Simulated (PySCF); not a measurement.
Group charges in `C=CPCC[P@H](C)=S`

Compound: C5H12P2S.
SMILES with atom numbers: `[CH2:1]=[CH:2][PH:3][CH2:4][CH2:5][P@H:6]([CH3:7])=[S:8]` (hydrogens: H9, H10 on C1; H11 on C2; H12 on P3; H13, H14 on C4; H15, H16 on C5; H17 on P6; H18, H19, H20 on C7)

Structure used (GFN2-xTB), in Å, numbered top down from 1:
```
atom  x, y, z in Å
C1    -3.739   -0.350    0.342
C2    -2.496   -0.491    0.774
P3    -1.029   -0.602   -0.288
C4    -0.122    0.877    0.395
C5     1.024    1.289   -0.516
P6     2.116   -0.073   -1.097
C7     2.418   -1.167    0.337
S8     3.704    0.559   -1.995
H9    -4.579   -0.337    1.018
H10   -3.968   -0.243   -0.706
H11   -2.288   -0.625    1.830
H12   -1.585    0.069   -1.384
H13   -0.817    1.711    0.529
H14    0.261    0.596    1.382
H15    0.648    1.767   -1.428
H16    1.685    2.014   -0.024
H17    1.254   -0.845   -1.880
H18    1.492   -1.581    0.732
H19    2.938   -0.587    1.102
H20    3.075   -1.971    0.006
```

Atomic charges (e) from the PBE0/pcSseg-1 density (PySCF):

```tsv
atom	Mulliken	IAO	Hirshfeld	ESP-fitted
C1	-0.1415	-0.3031	-0.0948	-0.4173
C2	-0.4448	-0.3338	-0.0936	-0.0450
P3	+0.2722	+0.3452	+0.1374	-0.2257
C4	-0.4551	-0.4283	-0.1093	+0.1051
C5	-0.3969	-0.4827	-0.1086	-0.1851
P6	+0.3260	+0.9691	+0.3177	+0.2923
C7	-0.4670	-0.6580	-0.1586	-0.6478
S8	-0.4067	-0.6262	-0.3529	-0.4247
H9	+0.1260	+0.1569	+0.0511	+0.1671
H10	+0.1198	+0.1481	+0.0468	+0.1947
H11	+0.1395	+0.1542	+0.0473	+0.1332
H12	+0.0560	-0.0285	-0.0094	+0.1257
H13	+0.1700	+0.1546	+0.0431	-0.0052
H14	+0.1584	+0.1455	+0.0414	+0.0680
H15	+0.1732	+0.1632	+0.0499	+0.0935
H16	+0.1776	+0.1682	+0.0506	+0.0876
H17	+0.0998	-0.0524	-0.0078	+0.0562
H18	+0.1598	+0.1618	+0.0380	+0.1842
H19	+0.1597	+0.1672	+0.0532	+0.2235
H20	+0.1740	+0.1791	+0.0581	+0.2197
```

Problem. Cut each of the bonds C1–C2, C2–P3, P3–C4, C4–C5, P6–C5 and C7–P6 in turn and sum the charges on the side of the atom named first.

Solution. In e; the other side holds the opposite charge:

```
bond cut  piece  atoms  Mulliken     IAO  Hirshfeld  ESP-fitted
   C1–C2    CH2      3    +0.104  +0.002     +0.003      -0.055
   C2–P3   C2H3      5    -0.201  -0.178     -0.043      +0.033
   P3–C4  C2H4P      7    +0.127  +0.139     +0.085      -0.067
   C4–C5  C3H6P     10    +0.001  +0.011     +0.060      +0.101
   P6–C5  CH4PS      7    +0.046  +0.141     -0.052      -0.097
   C7–P6    CH3      4    +0.026  -0.150     -0.009      -0.020
```

Extremes among these pieces. Mulliken: lowest C2H3 at C2, highest C2H4P at P3; IAO: lowest C2H3 at C2, highest CH4PS at P6; Hirshfeld: lowest CH4PS at P6, highest C2H4P at P3; ESP-fitted: lowest CH4PS at P6, highest C3H6P at C4.

Problem. Do the schemes agree better on the pieces than on the single atoms at the cuts?

Solution. The spread between schemes averages 0.186 e for the pieces and 0.505 e for the atoms named first; it is smaller for the piece at 6 of the 6 cuts. On average they agree better on the pieces. The sign differs between schemes (beyond ±0.03 e) for CH2 at C1, C2H3 at C2, C2H4P at P3 and CH4PS at P6.

The structure is a single GFN2-xTB conformer in the gas phase; no vibrational or solvent corrections.

Time and hardware: the PBE0/pcSseg-1 NMR shielding run behind this (20 atoms in its input) took 2.3 min of wall time on one thread (processor not recorded).
